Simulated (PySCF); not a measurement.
**Computed structure and properties of ReOBr4**

System: ReOBr4 (doublet); start: template (C4v). Method: PySCF 2.14.0, UKS B3LYP, Re def2-SVP with ECP60, O def2-SVP, Br def2-SVP; non-relativistic Hamiltonian with scalar-relativistic core potentials where named; density fitting; no spin-orbit coupling.

Input of the relaxation:

```python
mol = gto.M(atom='''
Re     0.00000    -0.00000     0.27847
O      0.00000    -0.00000     1.75847
Br     2.28230    -0.00000    -0.25403
Br     0.00000     2.28230    -0.25403
Br    -2.28230     0.00000    -0.25403
Br    -0.00000    -2.28230    -0.25403''',
    basis={'Re': 'def2-SVP', 'O': 'def2-SVP', 'Br': 'def2-SVP'},
    ecp={'Re': 'def2-SVP'},
    charge=0, spin=1)
mf = dft.UKS(mol, xc='B3LYP')
mf.grids.atom_grid = (50, 194)
mf = mf.density_fit()  # fitting sets: Re def2-universal-JKFIT, O def2-universal-JKFIT, Br def2-universal-JKFIT
mf.conv_tol = 1e-08; mf.max_cycle = 55
mf.kernel(dm0)  # dm0: converged density of the start geometry
# quasi-Newton relaxation in Cartesian coordinates to a largest gradient under 0.00045 Eh/bohr, steps kept in the point group
```

Run from Python with OMP_NUM_THREADS=4; the lines above give its settings. Where DIIS fails, smearing, a level shift and second-order steps follow.
It took 2.5 min on 4 threads of Intel(R) Xeon(R) 6975P-C (Granite Rapids), on a shared host, from the converged density of the start.

Course of the relaxation:

```csv
step,energy above end (eV),largest force component within the symmetry (eV/Å)
0,2.2049,19.617
1,0.5668,6.597
2,0.1295,3.433
3,0.0063,0.694
4,0.0021,0.147
5,0.0006,0.078
6,0.0001,0.046
7,0.0000,0.018
8,0.0000,0.003
```

Relaxed geometry (C4v):

```xyz
6

Re    0.0000    0.0000    0.3303
O     0.0000    0.0000    1.9962
Br    2.3799    0.0000   -0.3264
Br    0.0000    2.3799   -0.3264
Br   -2.3799    0.0000   -0.3264
Br    0.0000   -2.3799   -0.3264
```

```csv
contact,Å
Re1–O2 (O),1.666
Re1–Br3 (Br),2.469
Re1–Br4 (Br),2.469
Re1–Br5 (Br),2.469
Re1–Br6 (Br),2.469
```

On the finer grid (75, 302):

| Quantity | Value |
| --- | --- |
| HOMO | -7.52 eV |
| LUMO | -5.40 eV |
| Dipole about the centre of mass | 0.24 D |
| Spin squared | 0.755 |
| Set of Mulliken populations of Re1 outside the core potential | s 2.63, p 6.41, d 5.12, f 0.11 |
| D3(BJ) dispersion energy (not in the energies) | -0.751 eV |

| atom | Mulliken (e) | Löwdin (e) | spin (e) |
| --- | --- | --- | --- |
| Re1 | 0.73 | -0.57 | 0.78 |
| O2 | -0.18 | 0.02 | -0.06 |
| Br3 | -0.14 | 0.14 | 0.07 |
| Br4 | -0.14 | 0.14 | 0.07 |
| Br5 | -0.14 | 0.14 | 0.07 |
| Br6 | -0.14 | 0.14 | 0.07 |

On the grid (50, 194), as all that follows. Harmonic modes: a minimum within the noise of the softest modes; lowest 28 cm⁻¹ (negative: unstable), highest 1059 cm⁻¹, zero-point energy 0.183 eV.

Rigid scan of O along the line from its metal:

```
distance to O2 (Å)  energy (eV)
              1.37        4.892
              1.47        1.776
              1.57        0.366
              1.67        0.000
              1.77        0.253
              1.87        0.855
              2.07        2.461
              2.37        4.602
```

Taking off one Br (charge -1, singlet; the rest: doublet) in vacuum, both parts rigid, costs 8.82 eV; the small basis without counterpoise inflates it. Most of it is the attraction of opposite charges; other ways to part are cheaper, and one spin state was tried for the rest.

Rigid scan of Br along the line from its metal:

distance to Br3 (Å), energy (eV) and a bar:
```
     2.17      0.838 ###########
     2.27      0.319 ####
     2.37      0.069 #
     2.47      0.000 
     2.57      0.052 #
     2.67      0.184 ##
     2.87      0.573 #######
     3.17      1.240 ################
     3.57      1.946 #########################
     4.07      2.355 ##############################
```

One start shape was tried, so this needn't be the lowest isomer.

Open shells may have lower solutions than the one found.
